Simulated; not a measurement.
# Nudged elastic band run: BClFH3O

Input:

```yaml
crystal:
  periodic: [false, false, false]
  atoms:
    - { symbol: B, position_ang: [-0.053593, -0.471112, 0.031073] }
    - { symbol: H, position_ang: [-0.156911, -1.02988, 1.087561] }
    - { symbol: Cl, position_ang: [1.579781, 0.033523, -0.504033] }
    - { symbol: O, position_ang: [-1.06224, -0.246553, -0.816913] }
    - { symbol: H, position_ang: [-1.920388, -0.52336, -0.469303] }
    - { symbol: F, position_ang: [0.021361, 1.954583, 1.293409] }
    - { symbol: H, position_ang: [0.79139, 1.779398, 0.797106] }
basis:
  gaussian: { orbitals: def2-SVP }
hamiltonian:
  xc: b3lyp
  dispersion: d4
neb:
  order_check: false
  images: 1
  f_tol: 0.05
  max_iterations: 60
  climbing: false
  final_atoms:
    - { symbol: B, position_ang: [-0.16964979, 0.5925027, -0.53280496] }
    - { symbol: H, position_ang: [0.53336386, -0.33370059, 2.50239162] }
    - { symbol: Cl, position_ang: [1.24111009, -0.19011988, -1.27487634] }
    - { symbol: O, position_ang: [-1.40292952, 0.06764861, -0.59636497] }
    - { symbol: H, position_ang: [-1.45001559, -0.76985194, -1.07368366] }
    - { symbol: F, position_ang: [0.00354507, 1.73840993, 0.10095954] }
    - { symbol: H, position_ang: [0.44397588, 0.39171017, 2.29327877] }
  initial_path:
    images:
      - { positions_ang: [[-0.053593, -0.471112, 0.031073], [-0.156911, -1.02988, 1.087561], [1.579781, 0.033523, -0.504033], [-1.06224, -0.246553, -0.816913], [-1.920388, -0.52336, -0.469303], [0.021361, 1.954583, 1.293409], [0.79139, 1.779398, 0.797106]] }
      - { positions_ang: [[0.00465742, 0.01023111, -0.00770545], [-0.033429, -0.06779826, 1.52984482], [1.63796316, 0.05292108, -0.89656234], [-1.19863204, 0.04931187, -0.74165189], [-1.71460145, -0.80545942, -0.58897961], [0.33966435, 1.47946932, 0.58676939], [0.16377757, 0.77792329, 1.53718508]] }
      - { positions_ang: [[-0.16964979, 0.5925027, -0.53280496], [0.53336386, -0.33370059, 2.50239162], [1.24111009, -0.19011988, -1.27487634], [-1.40292952, 0.06764861, -0.59636497], [-1.45001559, -0.76985194, -1.07368366], [0.00354507, 1.73840993, 0.10095954], [0.44397588, 0.39171017, 2.29327877]] }
```

Run as:

```bash
$ dft run input.yaml --threads 1 --pin off --max-ram 2048MiB --backend cpu --events-out ev --progress --plain --runs-dir out
```

Output, in part (warnings, iteration lines, the closing report on the highest movable image, with atoms numbered from 0):

```
NEB end point (image 0): max|allowed force component| = 1.982e-2 eV/Å (the criterion of neb.relax_end_points is 1.000e-2)
NEB end point (image 2): max|allowed force component| = 5.203e-3 eV/Å (the criterion of neb.relax_end_points is 1.000e-2)
NEB iter   1: max|band force component| = 3.620e0 eV/Å  barrier→ = 2.7969 eV  barrier← = 4.0316 eV  Δτ_max = 0.1986 Å  (75 SCF iters)
NEB iter   2: max|band force component| = 8.114e-1 eV/Å  barrier→ = 1.3491 eV  barrier← = 2.5838 eV  Δτ_max = 0.1532 Å  (34 SCF iters)
NEB iter   3: max|band force component| = 5.104e-1 eV/Å  barrier→ = 1.1676 eV  barrier← = 2.4023 eV  Δτ_max = 0.0304 Å  (28 SCF iters)
NEB iter   4: max|band force component| = 4.568e-1 eV/Å  barrier→ = 1.1357 eV  barrier← = 2.3705 eV  Δτ_max = 0.1190 Å  (31 SCF iters)
NEB iter   5: max|band force component| = 6.586e-1 eV/Å  barrier→ = 1.0189 eV  barrier← = 2.2536 eV  Δτ_max = 0.0604 Å  (27 SCF iters)
NEB iter   6: max|band force component| = 6.520e-1 eV/Å  barrier→ = 0.9373 eV  barrier← = 2.1721 eV  Δτ_max = 0.0598 Å  (29 SCF iters)
NEB iter   7: max|band force component| = 4.657e-1 eV/Å  barrier→ = 0.8154 eV  barrier← = 2.0502 eV  Δτ_max = 0.0605 Å  (28 SCF iters)
NEB iter   8: max|band force component| = 4.169e-1 eV/Å  barrier→ = 0.6617 eV  barrier← = 1.8965 eV  Δτ_max = 0.0587 Å  (28 SCF iters)
NEB iter   9: max|band force component| = 4.359e-1 eV/Å  barrier→ = 0.5193 eV  barrier← = 1.7540 eV  Δτ_max = 0.0593 Å  (28 SCF iters)
NEB iter  10: max|band force component| = 5.096e-1 eV/Å  barrier→ = 0.4739 eV  barrier← = 1.7086 eV  Δτ_max = 0.0298 Å  (29 SCF iters)
NEB iter  11: max|band force component| = 5.254e-1 eV/Å  barrier→ = 0.4003 eV  barrier← = 1.6351 eV  Δτ_max = 0.0291 Å  (30 SCF iters)
NEB iter  12: max|band force component| = 5.144e-1 eV/Å  barrier→ = 0.3683 eV  barrier← = 1.6030 eV  Δτ_max = 0.0596 Å  (30 SCF iters)
NEB iter  13: max|band force component| = 4.746e-1 eV/Å  barrier→ = 0.3316 eV  barrier← = 1.5663 eV  Δτ_max = 0.0597 Å  (29 SCF iters)
NEB iter  14: max|band force component| = 4.636e-1 eV/Å  barrier→ = 0.2870 eV  barrier← = 1.5218 eV  Δτ_max = 0.0596 Å  (29 SCF iters)
NEB iter  15: max|band force component| = 3.778e-1 eV/Å  barrier→ = 0.2468 eV  barrier← = 1.4816 eV  Δτ_max = 0.1181 Å  (29 SCF iters)
NEB iter  16: max|band force component| = 2.618e-1 eV/Å  barrier→ = 0.1844 eV  barrier← = 1.4191 eV  Δτ_max = 0.0822 Å  (28 SCF iters)
NEB iter  17: max|band force component| = 1.994e-1 eV/Å  barrier→ = 0.1699 eV  barrier← = 1.4046 eV  Δτ_max = 0.0171 Å  (29 SCF iters)
NEB iter  18: max|band force component| = 6.915e-2 eV/Å  barrier→ = 0.1721 eV  barrier← = 1.4068 eV  Δτ_max = 0.0132 Å  (30 SCF iters)
NEB iter  19: max|band force component| = 3.893e-2 eV/Å  barrier→ = 0.1842 eV  barrier← = 1.4190 eV  Δτ_max = 0.0000 Å  (57 SCF iters)
Total energy: -18006.49447642 eV, -661.7264667683 hartree
Atom 0 at     0.016254     0.362573    -0.107071 Å, force     0.118256     1.610995    -0.416216 eV/Å
Atom 1 at     0.104624    -0.373460     1.381624 Å, force     0.732268     1.107789     0.744423 eV/Å
Atom 2 at     1.691066    -0.015322    -0.616161 Å, force     0.095148     0.059643    -0.500522 eV/Å
Atom 3 at    -0.979839    -0.330287    -0.702927 Å, force     0.034966    -0.110660     0.289990 eV/Å
Atom 4 at    -1.895173    -0.222508    -0.413435 Å, force     0.150503     0.324544     0.059403 eV/Å
Atom 5 at    -0.156671     1.653853     0.473347 Å, force    -0.358072    -0.560176    -1.468114 eV/Å
Atom 6 at     0.419139     0.421750     1.403523 Å, force    -0.773069    -2.432135     1.291035 eV/Å
Dipole moment:    -0.476572    -0.157986     0.345371 e Å
```

The forces met the threshold. Neighbouring images differ by up to 1.4 eV, so the band resolves the path poorly. No image climbed, so the highest image needn't sit at the top of the path. A band with more images between the same ends climbed to 1.09 eV, so this one has probably stepped over the top. So few images can step over the top or miss a turn of the path. The orbitals stay closed-shell, which can raise the energy where a bond breaks towards radicals; this wasn't checked here.

Final band (atoms are numbered from 1 in the order of the input):

```
image  path coordinate (Å)  energy (kJ/mol)  B1–H2 (Å)  F6–H7 (Å)  B1–F6 (Å)
    0                 0.00              0.0       1.20       0.93       2.74
    1                 2.13             17.8       1.66       1.65       1.43
    2                 4.27           -119.1       3.25       2.61       1.32
```

The run took 43 s on 1 thread of Arm Neoverse V2 (shared host), peak memory 0.16 GiB.
